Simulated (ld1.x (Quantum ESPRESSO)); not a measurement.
**Building the TM potential for americium (PW91, scalar-relativistic).**

```
Element                 : Am
Generator               : ld1.x (Quantum ESPRESSO) 7.5
Type                    : norm-conserving Troullier–Martins (Kleinman–Bylander form)
Functional              : PW91
Relativity              : scalar-relativistic
Frozen core             : [Xe] 4f14 5d10
Valence charge          : 17
Reference configuration : 5f7 6s2 6p6 6d0 7s1 7p1
Partial waves           : 6s (bound): rc 1.55 bohr; 6d (bound, empty): rc 4.20 bohr; 5f (bound): rc 1.00 bohr; 6p (bound): rc 1.70 bohr
Local potential         : the p channel
Core correction         : none
```

Occupied shells without a wave of their own: 7p, 7s. They enter only through the test configuration that unscreens the potential.

All-electron outer shells of the reference configuration (PW91, scalar-relativistic, ld1.x):

| shell | level (eV) | outermost node (bohr) | outermost maximum (bohr) |
| --- | --- | --- | --- |
| 5p | -234.40 | 0.39 | 0.67 |
| 5d | -112.78 | 0.41 | 0.75 |
| 6s | -52.53 | 0.73 | 1.26 |
| 6p | -24.54 | 0.83 | 1.52 |
| 7s | -4.90 | 1.65 | 3.35 |
| 5f | -4.16 | 0.41 | 0.96 |
| 6d | -2.39 | 1.01 | 2.36 |
| 7p | -1.68 | 2.13 | 5.00 |

(1) Estimate the cutoffs (Ry, on a coarse ladder) from which the occupation-weighted sum of valence levels, in a spherical-Bessel basis at the reference potential, stays within 10 and 1 mRy of its value at 400 Ry.

(2) What does a ghost test show?

(3) Which valence shell sets the plane-wave cutoff?

Results:

(1) 200 Ry and 230 Ry.

(2) No extra level below or beside the all-electron valence levels (s, d, f, p tested).

(3) 5f: its level needs 200 Ry to come within 1 mRy, against 90 Ry for 6s.

Its largest configuration-test error is +16045 meV (5f5 6s2 6p6 6d0 7s0 7p0), which is poor. 2 of 7 tests not solved or not reliable. Not counted: 5f7 6s2 6p6 6d0 7s2 7p0 (pseudo-atom not self-consistent, printed error -16.5 eV); 5f7 6s2 6p6 6d0.5 7s1.5 7p0 (an occupied level unbound or not found, printed error -3.2 eV).

The run behind this took 20 s (wall time) on one thread (processor not recorded).
